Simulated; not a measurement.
Reactions of FH6NOSi2, SMILES `N[SiH2][SiH](O)F`.

Computed with an electronic-structure code on PBE0-D4/def2-TZVP structures; ΔE is electronic, products minus reactants. CBS: MP2 limit from def2 TZ/QZ plus the TZ coupled-cluster correction, frozen cores. This one scheme is used for every species. Double bonds are as drawn, so ΔE can hold a change between cis and trans. Functionals use def2-TZVPP. For Ge outer-core shells are correlated without core-valence functions, which leaves a few kJ/mol of doubt a bond. Scalar relativity is left out up to krypton. Each species was taken in one conformer, which may not be the lowest. Close contacts that the SMILES don't draw, and that count in the energies: S···Al 2.50 Å in `N[SiH2][AlH][SiH2]S`.

```csv
reaction,r2SCAN-D4 (eV),CCSD(T)/CBS(def2) (eV)
`N[SiH2][SiH](O)F` + `C[O][AlH][SiH2]S` → `N[SiH2][AlH][SiH2]S` + `CO[SiH](O)F`,-0.17,-0.13
`N[SiH2][SiH](O)F` + `C[SiH](N)Cl` → `N[SiH2][SiH](N)Cl` + `C[SiH](O)F`,-0.12,-0.14
`N[SiH2][SiH](O)F` + `O=COC[SiH3]` → `N[SiH2][SiH](F)[SiH3]` + `O=COCO`,1.38,1.48
`N[SiH2][SiH](O)F` + `CCC(C)F` → `CC(F)[SiH2]N` + `CC[SiH](O)F`,-0.16,-0.19
`N[SiH2][SiH](O)F` + `[OH][GeH3]` → `O[SiH](F)[O][GeH3]` + `N[SiH3]`,-1.58,-1.66
`N[SiH2][SiH](O)F` + `C/N=C/S` → `O[SiH](F)[SiH3]` + `NC/N=C/S`,0.98,0.98
`N[SiH2][SiH](O)F` + `CO[Si]Cl` → `CO[SiH2][SiH](O)F` + `N[Si]Cl`,-0.03,-0.06
`N[SiH2][SiH](O)F` + `C#C` → `C#C[SiH2]N` + `O[SiH2]F`,-0.59,-0.64
`N[SiH2][SiH](O)F` + `CN[SiH2]Cl` → `CN([SiH2]Cl)[SiH](O)F` + `N[SiH3]`,-0.89,-0.96
`N[SiH2][SiH](O)F` + `C=C[SiH](F)OC` → `O[SiH](F)[SiH2]F` + `C=C[SiH](N)OC`,0.11,0.09
```

Largest T1 diagnostic: 0.015, for `O=COC[SiH3]`.

Wall times of runs on species here (4 to 15 atoms): PBE0-D4/def2-TZVPP single point (30 runs), 0.4 to 21 s each on 2 to 4 threads, plus one NVIDIA H100 GPU for 4 of the runs; PBE0-D4/def2-TZVP vibrational analysis (22 runs), 6 s to 5 min each on 2 to 4 threads, plus one NVIDIA H100 GPU for one of the runs. They ran on various AMD EPYC, Arm Neoverse and Intel Xeon processors (where recorded). Some hosts and some GPUs were shared with other jobs. The program was a development build.
